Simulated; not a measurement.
Question: The table gives one normalised radial function P(r) = r R(r) of Lr88+ in [Ne] 3s2 3p3 (r in bohr). Calculated with a radial shooting solver on a logarithmic mesh with Libxc functionals: scalar-relativistic Kohn-Sham, PBE, spin-unpolarised, spherical densities, point nucleus.

| r | P |
|---|---|
| 0.001227 | 0.5948 |
| 0.001384 | 0.6290 |
| 0.001547 | 0.6608 |
| 0.001731 | 0.6920 |
| 0.001952 | 0.7242 |
| 0.002183 | 0.7522 |
| 0.002461 | 0.7791 |
| 0.002753 | 0.8004 |
| 0.003079 | 0.8167 |
| 0.003472 | 0.8273 |
| 0.003883 | 0.8291 |
| 0.004378 | 0.8205 |
| 0.004897 | 0.8007 |
| 0.005477 | 0.7676 |
| 0.006176 | 0.7152 |
| 0.006908 | 0.6485 |
| 0.007788 | 0.5561 |
| 0.008711 | 0.4490 |
| 0.009744 | 0.3210 |
| 0.01099 | 0.1609 |
| 0.01229 | -0.0081 |
| 0.01385 | -0.2067 |
| 0.0155 | -0.4028 |
| 0.01733 | -0.6015 |
| 0.01954 | -0.8057 |
| 0.02186 | -0.9745 |
| 0.02445 | -1.1069 |
| 0.02757 | -1.1891 |
| 0.03083 | -1.1921 |
| 0.03477 | -1.0989 |
| 0.03889 | -0.9108 |
| 0.04349 | -0.6227 |
| 0.04904 | -0.2140 |
| 0.05485 | 0.2352 |
| 0.06185 | 0.7414 |
| 0.06917 | 1.1772 |
| 0.07737 | 1.5091 |
| 0.08724 | 1.6721 |
| 0.09758 | 1.5856 |
| 0.11 | 1.2064 |
| 0.1231 | 0.6030 |
| 0.1376 | -0.1726 |
| 0.1552 | -1.0667 |
| 0.1736 | -1.8152 |
| 0.1957 | -2.3762 |
| 0.2189 | -2.5870 |
| 0.2448 | -2.4827 |
| 0.2761 | -2.0918 |
| 0.3088 | -1.5867 |
| 0.3482 | -1.0378 |
| 0.3894 | -0.6152 |
| 0.4356 | -0.3196 |
| 0.4911 | -0.1351 |
| 0.5493 | -0.0513 |
| 0.6193 | -0.0150 |
| 0.6927 | -0.0039 |

Which n and l does it have? It may be an empty orbital.

Answer: n = 4, l = 0: the number of nodes gives n - l - 1 = 3, the rise at small r (about r^(l+1), flatter next to the nucleus through relativity) gives l, and the extent must fit the shell. The curve is that of 4s. 4s (empty): eigenvalue -8148.9 eV, 3 radial nodes at r = 0.0122, 0.0518, 0.134 bohr, <r> = 0.221 bohr, 90 % of the charge inside 0.312 bohr.

Run time: the calculation behind this needed 0.07 s on one thread (processor not recorded).
